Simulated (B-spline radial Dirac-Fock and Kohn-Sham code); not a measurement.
## Radiative decay of the L1 hole in Rn⁵⁺

System: radon as Rn⁵⁺, 1s2 2s2 2p6 3s2 3p6 3d10 4s2 4p6 4d10 4f14 5s2 5p6 5d10 6s2 6p1.

The run's input, task.json:

```json
{"items": [{
  "Z": 86,
  "q": 5,
  "cfg": [[1, 0, 2], [2, 0, 2], [2, 1, 6], [3, 0, 2], [3, 1, 6], [3, 2, 10], [4, 0, 2], [4, 1, 6], [4, 2, 10], [4, 3, 14], [5, 0, 2], [5, 1, 6], [5, 2, 10], [6, 0, 2], [6, 1, 1]],
  "A": 222,
  "rrms": 5.6915,
  "do": ["binding", "quiet", "decay"],
  "holes": ["K", "L1", "L2", "L3", "M1", "M2", "M3", "M4", "M5", "N1", "N2", "N3", "N4", "N5", "N6", "N7"]
}]}
```

Launch: `python xray_run.py task.json out`

Calculated with a B-spline atomic structure program, using independent-particle radiative and Coulomb Auger rates from relativistic LDA hole-state orbitals, with Dirac-Fock energies.

| line | multipole | energy (eV) | width (meV) | share (%) |
| --- | --- | --- | --- | --- |
| L1-L2 | E1 | 724.9 | 0.254 | 0.0147 |
| L1-L3 | E1 | 3443.8 | 67.6 | 3.90 |
| Lβ4 (L1-M2) | E1 | 13897.7 | 592 | 34.2 |
| Lβ3 (L1-M3) | E1 | 14518.6 | 598 | 34.5 |
| L1-M4 | E2 | 15040.7 | 23.8 | 1.37 |
| L1-M5 | E2 | 15168.7 | 35.5 | 2.05 |
| Lγ2 (L1-N2) | E1 | 17100.9 | 155 | 8.95 |
| Lγ3 (L1-N3) | E1 | 17258.2 | 174 | 10.0 |
| L1-N4 | E2 | 17490.6 | 3.72 | 0.214 |
| L1-N5 | E2 | 17519.9 | 5.93 | 0.342 |
| L1-O2 | E1 | 17894.9 | 34.3 | 1.98 |
| Lγ4 (L1-O3) | E1 | 17927.6 | 38.6 | 2.23 |
| L1-O4 | E2 | 18008.5 | 0.574 | 0.0331 |
| L1-O5 | E2 | 18012.9 | 0.922 | 0.0532 |
| L1-P2 | E1 | 18057.8 | 1.10 | 0.0634 |
| L1-P3 | E1 | 18063.5 | 1.29 | 0.0744 |

The listed lines hold 100.0 % of the radiative rate. The radiative width is 1.73 eV in the length form and 1.74 eV in the velocity form; the two differ because the transition energies are not eigenvalue differences of the potential that gave the orbitals.
